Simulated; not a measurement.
All-electron atom: Es III in [Rn] 5f11. Method: scalar-relativistic Kohn-Sham, r2SCAN, spin-polarised, spherical densities, finite nucleus; open shells are filled with parallel spins first (spin-orbit coupling, left out, can overturn this in heavy ions); meta-GGA in the generalised Kohn-Sham scheme; Fermi nuclear charge, rms radius 5.85 fm (estimated from 0.836 A^(1/3) + 0.57 fm); computed with a radial shooting solver on a logarithmic mesh with Libxc functionals. Some entries of the table are withheld. Estimate them.

orbital  occ.  eigenvalue (Ry)  <1/r> (bohr^-1)  <r> (bohr)
1s down     1        -10227.37            140.8     0.01220
1s up       1        -10227.37            140.8     0.01220
2s down     1        -1971.893            33.28     0.05114
2s up       1        -1971.893            33.28     0.05114
2p up       3        -1592.417            26.56     0.04873
2p down     3        -1592.416            26.56     0.04873
3s up       1        -511.2824            12.18      0.1321
3s down     1        -511.2392            12.18      0.1321
3p up       3        -407.4059            10.32      0.1381
3p down     3        -407.3597            10.32      0.1381
3d up       5        -327.0098            9.472      0.1263
3d down     5        -326.9745            9.472      0.1263
4s up       1        -137.0381            5.332      0.2840
4s down     1        -137.0187            5.330      0.2840
4p up       3        -103.1126            4.600      0.3089
4p down     3        -103.1012            4.599      0.3089
4d up       5        -72.33105            4.147      0.3195
4d down     5        -72.31607            4.147      0.3195
4f up       7        -41.05967            3.804      0.3101
4f down     7        -41.02492            3.804      0.3101
5s up       1        -32.23315            2.444      0.5804
5s down     1        -32.11796            2.450      0.5794
5p up       3        -21.48074            2.085      0.6567
5p down     3        -21.32109            2.090      0.6555
5d up       5        -10.99554            1.753         (1)
5d down     5        -10.80666            1.756         (2)
6s up       1         -5.48463            1.039       1.279
6s down     1         -5.34277            1.029       1.288
6p up       3              (3)           0.8028       1.607
6p down     3              (4)           0.7919       1.625
5f up       7         -1.46640            1.188         (5)
5f down     4         -1.29583            1.171         (6)

Answer. 
(1) 5d up <r> (bohr): 0.7591
(2) 5d down <r> (bohr): 0.7582
(3) 6p up eigenvalue (Ry): -2.96565
(4) 6p down eigenvalue (Ry): -2.87730
(5) 5f up <r> (bohr): 1.128
(6) 5f down <r> (bohr): 1.154

The run behind this took 0.37 s of wall time on one thread (processor not recorded).
